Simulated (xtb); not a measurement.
xtb input:

```bash
xtb mol.xyz --gfn 2 --ohess tight --chrg 1 --uhf 1
```
mol.xyz:
```
3

Cu    -0.89328098    -0.67265355    -0.78737271
O      0.42339714    -0.10877122     0.31307170
H      0.42269753     0.79281209     0.41611520
```

**Question.** Predict the final energy.

**Answer.** -7.90480 Eh (GFN2-xTB).
